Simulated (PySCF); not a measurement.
# Bonding in `CCCO/C(C)=C/[S-]`

C₆H₁₁OS (charge -1).
Atom-mapped SMILES: `[CH3:1][CH2:2][CH2:3][O:4]/[C:5]([CH3:6])=[CH:7]/[S-:8]` (hydrogens: H9, H10, H11 on C1; H12, H13 on C2; H14, H15 on C3; H16, H17, H18 on C6; H19 on C7)

Geometry (GFN2-xTB, Å), atoms numbered from 1 in this order:
```xyz
19
C6H11OS angstrom
C      3.1303    0.3277    0.4439
C      1.9321   -0.4475   -0.0862
C      0.6119    0.2250    0.2859
O     -0.4256   -0.5431   -0.2342
C     -1.7555   -0.0919    0.0023
C     -2.7408   -1.0316   -0.6188
C     -2.0899    1.0125    0.6806
S     -3.6958    1.5504    0.9616
H      3.1399    1.3362    0.0345
H      3.0831    0.4022    1.5288
H      4.0616   -0.1663    0.1708
H      1.9285   -1.4614    0.3194
H      1.9839   -0.5268   -1.1741
H      0.5314    0.3046    1.3840
H      0.5873    1.2499   -0.1236
H     -2.5904   -1.1004   -1.6992
H     -3.7368   -0.6471   -0.4135
H     -2.6434   -2.0365   -0.2001
H     -1.3216    1.6535    1.1074
```

Bond orders from the PBE0/pcSseg-1 density (PySCF). Isolated species at its GFN2-xTB geometry (one conformer only). The pcSseg-1 basis has no diffuse functions, a weakness for an anion. The HOMO energy is positive at this level (+0.43 eV), so the outermost electrons may be held by the finite basis alone.

Task: How far do the computed orders between heavy atoms stray from the drawn ones?

Result: The largest departure is 0.321, at C5–C7 (drawn double, 1.679). Drawn single, order above 1.12: C7–S8 (1.201). Drawn double or triple, more than 0.30 short of the drawn order: C5–C7 (1.679). The SMILES, with its formal charges, is one Lewis structure only.

Task: Give the Mayer order of every bond, beside its length.

Result: 
| bond | drawn as | length (Å) | Mayer order |
| --- | --- | --- | --- |
| C1–C2 | single | 1.522 | 1.049 |
| C2–C3 | single | 1.528 | 1.026 |
| C3–O4 | single | 1.392 | 0.952 |
| O4–C5 | single | 1.424 | 0.883 |
| C5–C6 | single | 1.497 | 1.075 |
| C5–C7 | double | 1.338 | 1.679 |
| C7–S8 | single | 1.717 | 1.201 |
| C1–H9 | single | 1.088 | 0.967 |
| C1–H10 | single | 1.088 | 0.967 |
| C1–H11 | single | 1.089 | 0.973 |
| C2–H12 | single | 1.092 | 0.953 |
| C2–H13 | single | 1.092 | 0.953 |
| C3–H14 | single | 1.104 | 0.930 |
| C3–H15 | single | 1.104 | 0.930 |
| C6–H16 | single | 1.093 | 0.957 |
| C6–H17 | single | 1.087 | 0.932 |
| C6–H18 | single | 1.093 | 0.957 |
| C7–H19 | single | 1.088 | 0.934 |

By pair of heavy elements: C–C: lowest C2–C3 (1.026, 1.528 Å), highest C5–C7 (1.679, 1.338 Å). C–O: lowest O4–C5 (0.883, 1.424 Å), highest C3–O4 (0.952, 1.392 Å).

Task: Sum the orders of all bonds at each heavy atom with more than one neighbour and set the sums beside the valence in the SMILES.

Result: C1 3.956 (drawn 4), C2 3.981 (drawn 4), C3 3.838 (drawn 4), O4 1.835 (drawn 2), C5 3.637 (drawn 4), C6 3.921 (drawn 4), C7 3.814 (drawn 4). Orders between atoms that aren't bonded are not in these sums.

For a closed shell the Mayer order of atoms A and B is Σ (PS)μν (PS)νμ over the basis functions μ on A and ν on B, with P the density and S the overlap matrix.

Cost: the PBE0/pcSseg-1 NMR shielding run behind this (19 atoms in its input) needed 35 s (wall time) on one thread of Intel Xeon Platinum 8488C, with a peak memory of 0.94 GiB. The host was shared, so the time is rough.
